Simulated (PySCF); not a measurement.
Job file and geometry (Å, from GFN2-xTB) of an NMR shielding run on `CP(CSC)[SiH3]`, C₃H₁₁PSSi, GIAO PBE0/pcSseg-1 NMR shielding, non-relativistic, gas phase in PySCF 2.14.0, density-fitted response routines; density fitting, a coarse starting grid and PySCF grid level 2 are the driver's defaults:

```
{"job": {"kind": "nmr", "xc": "PBE0", "basis": "pcSseg-1"}, "charge": 0, "multiplicity": 1}
C      2.852393    -0.038418     0.258601
S      1.830589     0.846219    -0.947646
C      0.426200    -0.298601    -1.023048
P     -0.458901    -0.467296     0.611723
C     -1.948525    -1.353148    -0.037606
Si    -1.288296     1.613022     0.770369
H      3.739395     0.562331     0.428568
H      3.126450    -1.008832    -0.146505
H      2.289113    -0.155272     1.181405
H     -0.242105     0.092257    -1.792611
H      0.801137    -1.276930    -1.337606
H     -2.676692    -1.431396     0.767012
H     -1.658871    -2.358205    -0.343352
H     -2.393747    -0.830561    -0.883110
H     -1.877232     2.074681    -0.491634
H     -0.199682     2.494851     1.177531
H     -2.328224     1.547329     1.797998
```

Q: What does the program print?

A: 
```
coarse grid: 14952 points
cycle   1  E = -1149.3038051588  dE =  2.464e-01  |g| = 3.095e-01  |ddm| = 3.661e+00
cycle   2  E = -1149.3064556803  dE = -2.651e-03  |g| = 3.006e-01  |ddm| = 6.001e-01
cycle   3  E = -1149.3294605500  dE = -2.300e-02  |g| = 4.576e-02  |ddm| = 2.818e-01
cycle   4  E = -1149.3300050464  dE = -5.445e-04  |g| = 1.656e-02  |ddm| = 8.372e-02
cycle   5  E = -1149.3300785510  dE = -7.350e-05  |g| = 3.761e-03  |ddm| = 2.791e-02
cycle   6  E = -1149.3300813688  dE = -2.818e-06  |g| = 1.468e-03  |ddm| = 5.090e-03
final grid: 128320 points
cycle   7  E = -1149.3679198288  dE = -2.590e-05  |g| = 8.910e-03  |ddm| = 2.891e-02
cycle   8  E = -1149.3679086965  dE =  1.113e-05  |g| = 1.107e-02  |ddm| = 1.567e-02
cycle   9  E = -1149.3679390547  dE = -3.036e-05  |g| = 6.020e-04  |ddm| = 9.535e-03
cycle  10  E = -1149.3679391622  dE = -1.075e-07  |g| = 1.697e-04  |ddm| = 1.132e-03
cycle  11  E = -1149.3679391695  dE = -7.300e-09  |g| = 5.762e-05  |ddm| = 2.482e-04
cycle  12  E = -1149.3679391703  dE = -7.956e-10  |g| = 2.065e-05  |ddm| = 7.697e-05
converged SCF energy = -1149.3679391703

GIAO shielding tensors (ppm)
atom      isotropic    diamagn.    paramagn.     s11        s22        s33       span
  0 C      165.989     251.883     -85.894    149.857    164.115    183.996     34.139
  1 S      559.475    1057.167    -497.691    443.696    478.773    755.957    312.260
  2 C      148.102     255.745    -107.643    126.938    150.170    167.197     40.259
  3 P      460.333     968.534    -508.201    375.070    459.129    546.800    171.730
  4 C      176.405     253.386     -76.980    165.729    176.159    187.328     21.598
  5 Si     419.778     880.963    -461.185    365.891    428.592    464.853     98.962
  6 H       29.905      28.931       0.974     24.954     26.518     38.242     13.288
  7 H       29.803      30.063      -0.260     25.015     26.997     37.396     12.381
  8 H       28.725      31.136      -2.410     22.013     30.091     34.072     12.058
  9 H       29.371      33.173      -3.802     24.336     29.092     34.685     10.349
 10 H       28.791      33.063      -4.272     22.608     29.048     34.718     12.111
 11 H       30.516      30.177       0.339     25.456     27.293     38.798     13.343
 12 H       30.492      30.790      -0.297     25.291     27.766     38.420     13.129
 13 H       30.597      31.465      -0.869     25.789     29.147     36.853     11.065
 14 H       28.154      29.982      -1.828     25.091     26.012     33.359      8.268
 15 H       27.334      29.435      -2.101     23.114     26.637     32.252      9.137
 16 H       27.994      29.801      -1.807     24.646     25.530     33.805      9.159
```

Size and cost of the density-fitted run: 178 basis functions, roughly 70 core-seconds.
